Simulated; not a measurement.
The input:
Input:
```yaml
crystal:
  periodic: [false, false, false]
  atoms:
    - {symbol: C, position_ang: [-0.70328622, 0.48630277, -0.88252473]}
    - {symbol: C, position_ang: [0.07387048, -0.40029045, -0.18042983]}
    - {symbol: C, position_ang: [0.63816603, -0.13342848, 1.04158185]}
    - {symbol: H, position_ang: [-1.12509080, 0.23342954, -1.83772780]}
    - {symbol: H, position_ang: [-0.91271143, 1.46671349, -0.49178054]}
    - {symbol: H, position_ang: [0.25362475, -1.37434554, -0.61948251]}
    - {symbol: H, position_ang: [1.24062671, -0.85949723, 1.55552949]}
    - {symbol: H, position_ang: [0.49104907, 0.81819674, 1.52169761]}
basis:
  gaussian:
    orbitals: 6-31G__.json
hamiltonian:
  xc: blyp
magnetization: {spin_polarized: true, initial_magnetization: 1}
```
The basis file holds 6-31G** in the JSON format of the Basis Set Exchange.

Question: Give the <S^2> at the level BLYP/6-31G**.

Answer: 0.764

Question: Estimate the number of basis functions that BLYP/6-31G** returns for this input.

Answer: 70

Question: What total energy does BLYP/6-31G** give?

Answer: -117.1959 Eh
